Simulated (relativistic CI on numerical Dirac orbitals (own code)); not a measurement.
## Level scheme of Bk63+

Method of calculation: Dirac-Coulomb-Breit CI, separate exchange-only KLI orbitals for each configuration, QED by a radiative potential, unscaled Slater integrals (own radial code, finite nucleus).

CI space (outside the closed core [Ar] 3d10): 4s²4p⁴, 4s²4p³4d, 4s4p⁵, 4p⁶, 4s²4p³4f, 4s4p⁴4d, 4s4p⁴4f, 4s²4p²4d4f, 4s4p³4d², 4p⁵4d, 4p⁵4f, 4s4p³4f², 4p⁴4d4f, 4s²4p³5s, 4s²4p²4f5s, 4s²4p³5p, 4s4p³4d5s, 4p⁵5s, 4s²4p³5d, 4s4p⁴5s, 4s²4p³5f, 4s²4p³5g, 4s4p⁴5p, 4p⁴4f5s, 4s4p⁴5d, 4s²4p³6s, 4s4p⁴5f, 4s²4p²4d², 4s²4p4d³, 4s²4p4d²4f, 4s4p²4d³, 4s4p²4d²4f, 4s²4p4d²5s, 4s²4p²4f², 4s²4p4d4f², 4s²4p4f³, 4s4p²4d4f², 4s4p²4f³, 4s²4p4f²5s, 4s²4p²5s², 4s²4p4d5s², 4s²4p4f5s², 4s4p²4d5s², 4s4p²4f5s². Double excitations out of closed p, d and f shells are left out; levels of such configurations are missing from the list, as are those of other unlisted configurations, and high levels can miss mixing partners. These lack a partner that the ground configuration has and come out too high: 4s²4p³5p, 4s²4p³5d, 4s4p⁴5s, 4s²4p³5f, 4s²4p³5g.

The lowest level is 4s²4p⁴ ³P2, with 67 % of that term; Hund's rules for 4s²4p⁴ give ³P with J = 2, in agreement.

```tsv
No.	Configuration	Term	J	E (10³ cm⁻¹)	%	Next component (%)	Landé g	jj configuration (%)
1	4s²4p⁴	³P	2	0.0	67	32 ¹D	1.329	4p3/2^2 (100)
2	4s²4p⁴	¹S	0	107.7	65	35 ³P		4p3/2^2 (99)
3	4s²4p³4d	³D°	2	1920.4	32	29 ³F°	1.045	4p3/2 4d3/2 (99)
4	4s²4p³4d	³P°	0	1957.1	64	24 ⁵D°		4p3/2 4d3/2 (99)
5	4s²4p³4d	³D°	1	1968.0	34	28 ³P°	1.092	4p3/2 4d3/2 (99)
6	4s²4p³4d	³F°	3	1970.7	28	22 ³G°	1.078	4p3/2 4d3/2 (99)
7	4s²4p³4d	³F°	4	2599.6	51	24 ⁵D°	1.247	4p3/2 4d5/2 (100)
8	4s²4p³4d	³D°	2	2655.5	34	29 ³P°	1.226	4p3/2 4d5/2 (99)
9	4s²4p³4d	³D°	3	2778.9	45	20 ¹F°	1.211	4p3/2 4d5/2 (98)
10	4s²4p³4d	³D°	1	2826.9	33	29 ³P°	1.061	4p3/2 4d5/2 (99)
11	4s²4p⁴	³P	1	3287.8	99		1.492	4p1/2 4p3/2^3 (99)
12	4s²4p⁴	¹D	2	3338.0	67	32 ³P	1.150	4p1/2 4p3/2^3 (99)
13	4s²4p²4d²	³F	2	3899.0	40	22 ⁵G	0.769	4p1/2^2 4d3/2^2 (99)
14	4s²4p²4d²	³P	0	4017.1	59	26 ⁵D		4p1/2^2 4d3/2^2 (99)
15	4s²4p²4d²	³F	3	4618.2	31	19 ⁵G	1.070	4p1/2^2 4d3/2 4d5/2 (92)
16	4s²4p²4d²	¹G	4	4645.4	21	18 ³F	1.038	4p1/2^2 4d3/2 4d5/2 (79)
17	4s4p⁵	³P°	2	4660.0	93	3 4s²4p³4d ³P°	1.481	4s 4p3/2^3 (93)
18	4s²4p²4d²	³P	2	4669.5	21	18 ³F	1.141	4p1/2^2 4d3/2 4d5/2 (94)
19	4s²4p²4d²	³P	1	4702.9	37	32 ⁵D	1.504	4p1/2^2 4d3/2 4d5/2 (99)
20	4s4p⁵	¹P°	1	4812.6	53	32 ³P°	1.175	4s 4p3/2^3 (85)
21	4s²4p³4f	³F	3	4837.6	30	30 ³G	0.981	4p3/2 4f5/2 (92)
22	4s²4p³4f	³F	2	4877.6	38	22 ³D	0.922	4p3/2 4f5/2 (94)
23	4s²4p³4f	³D	1	4898.8	58	24 ⁵F	0.479	4p3/2 4f5/2 (99)
24	4s²4p³4f	³G	4	4937.7	25	19 ³F	1.091	4p3/2 4f5/2 (69)
25	4s²4p³4f	³G	5	5074.7	51	24 ⁵F	1.196	4p3/2 4f7/2 (99)
26	4s²4p³4f	³F	3	5076.1	33	32 ³D	1.150	4p3/2 4f7/2 (98)
27	4s²4p³4f	³F	4	5084.7	39	22 ¹G	1.143	4p3/2 4f7/2 (74)
28	4s²4p³4d	³F°	2	5151.4	44	29 ⁵D°	1.029	4p1/2 4p3/2^2 4d3/2 (99)
29	4s²4p³4d	³D°	1	5154.3	43	43 ⁵D°	1.011	4p1/2 4p3/2^2 4d3/2 (97)
30	4s²4p³4d	⁵D°	0	5162.4	54	23 ¹S°		4p1/2 4p3/2^2 4d3/2 (98)
31	4s²4p³4f	¹D	2	5164.8	27	26 ³D	1.056	4p3/2 4f7/2 (93)
32	4s²4p³4d	³G°	3	5199.0	35	28 ³F°	1.066	4p1/2 4p3/2^2 4d3/2 (98)
33	4s²4p³4d	³G°	4	5241.2	50	38 ¹G°	1.043	4p1/2 4p3/2^2 4d3/2 (99)
34	4s²4p³4d	³F°	2	5313.0	68	21 ¹D°	0.796	4p1/2 4p3/2^2 4d3/2 (98)
35	4s²4p³4d	³D°	3	5417.8	37	25 ¹F°	1.168	4p1/2 4p3/2^2 4d3/2 (98)
36	4s²4p³4d	³D°	2	5439.9	33	30 ³P°	1.250	4p1/2 4p3/2^2 4d3/2 (94)
37	4s²4p²4d²	³F	4	5451.8	27	15 ³G	1.165	4p1/2^2 4d5/2^2 (87)
38	4s²4p³4d	³P°	1	5462.4	37	36 ³S°	1.532	4p1/2 4p3/2^2 4d3/2 (91)
39	4s²4p²4d²	³P	2	5468.0	20	19 ³F	1.179	4p1/2^2 4d5/2^2 (93)
40	4s²4p³4d	³D°	1	5542.3	46	34 ¹P°	0.847	4p1/2 4p3/2^2 4d3/2 (95)
41	4s²4p²4d²	³P	0	5564.9	62	22 ¹S		4p1/2^2 4d5/2^2 (98)
42	4s²4p³4d	³D°	3	5813.1	54	26 ⁵D°	1.312	4p1/2 4p3/2^2 4d5/2 (99)
43	4s²4p³4d	⁵D°	4	5814.4	53	21 ³G°	1.301	4p1/2 4p3/2^2 4d5/2 (99)
44	4s²4p³4d	³F°	4	5883.6	70	27 ¹G°	1.175	4p1/2 4p3/2^2 4d5/2 (99)
45	4s²4p³4d	³G°	5	5901.9	99		1.190	4p1/2 4p3/2^2 4d5/2 (99)
```

Energies count from the lowest computed level; ° marks odd parity. Filled j subshells are mostly left out of the jj labels.

The mean weight of the leading LS term, summed over parents, in these 45 levels is 47 %, and that of the leading jj configuration (from the same eigenvectors) 95 %, so jj coupling describes them better and the LS labels are nominal.

At this charge energies of transitions that change n are usually good to better than 1 %, and those within a shell (Δn = 0) to a few per cent.

LS names give the leading component of a level, which can be under half, so a name can repeat, a term be missing and a line seem to break the LS rules.

Timing: the calculation behind this took 26 s of wall time on one thread of Arm Neoverse V1. The host was shared, so the time is rough.
